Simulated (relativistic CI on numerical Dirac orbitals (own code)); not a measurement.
Md⁷⁵⁺: q coefficients and field-shift factors

Calculated at this level of theory: Dirac-Coulomb-Breit CI, orbitals from a KLI potential per configuration, derivatives by finite differences, unscaled Slater integrals, QED left out (own radial code, finite nucleus).

Configuration list (outside the closed core [Ne]): 3s²3p⁶3d⁸, 3s²3p⁵3d⁹, 3s²3p⁴3d¹⁰, 3s3p⁶3d⁹, 3p⁶3d¹⁰, 3s3p⁵3d¹⁰, 3s²3p⁶3d⁷4s, 3s²3p⁶3d⁷4p. Levels of other configurations are missing.

With x = (α/α₀)² − 1 an excitation energy changes as ω = ω₀ + qx; K = 2q/ω₀ is the relative enhancement. Terms are leading LS components, so labels can repeat. The field-shift factor is F = δν/δ⟨r²⟩ for the transition from the lowest level.

Lowest level 3s²3p⁶3d⁸ ³F4.

```tsv
Level	ω₀ (cm⁻¹)	q (cm⁻¹)	K	F (GHz/fm²)
3s²3p⁶3d⁸ ¹D2	114326	16280	0.285	1.58
3s²3p⁶3d⁸ ¹S0	374726	47830	0.255	12.1
3s²3p⁶3d⁸ ³F3	2362708	2.489e+06	2.11	315
3s²3p⁶3d⁸ ³P2	2481831	2.497e+06	2.01	316
3s²3p⁶3d⁸ ¹G4	2528487	2.471e+06	1.95	318
3s²3p⁶3d⁸ ³P1	2555080	2.519e+06	1.97	320
3s²3p⁶3d⁸ ³F2	4812087	4.982e+06	2.07	629
3s²3p⁶3d⁸ ³P0	5114426	5.013e+06	1.96	638
3s²3p⁵3d⁹ ³F°4	6872429	2.901e+06	0.844	613
3s²3p⁵3d⁹ ¹D°2	6999665	2.922e+06	0.835	613
3s²3p⁵3d⁹ ³D°3	7195587	2.935e+06	0.816	625
3s²3p⁵3d⁹ ¹P°1	7331265	2.955e+06	0.806	588
3s²3p⁵3d⁹ ³D°2	9419430	5.401e+06	1.15	933
3s²3p⁵3d⁹ ³P°0	9523378	5.426e+06	1.14	931
3s²3p⁵3d⁹ ³F°3	9527811	5.396e+06	1.13	925
3s²3p⁵3d⁹ ³P°1	9531830	5.409e+06	1.13	931
3s²3p⁴3d¹⁰ ³P2	14142608	5.842e+06	0.826	1170
3s²3p⁴3d¹⁰ ¹S0	14400123	5.859e+06	0.814	1200
3s²3p⁵3d⁹ ³P°2	19531880	2.216e+07	2.27	-15800
3s²3p⁵3d⁹ ³F°3	19600293	2.214e+07	2.26	-15800
3s²3p⁵3d⁹ ³F°2	21692847	2.458e+07	2.27	-15500
3s²3p⁵3d⁹ ³D°1	22119035	2.471e+07	2.23	-15600
3s3p⁶3d⁹ ³D3	22793149	2.32e+07	2.04	-108000
```

At this charge energies of transitions that change n are usually good to better than 1 %, and those within a shell (Δn = 0) to a few per cent.
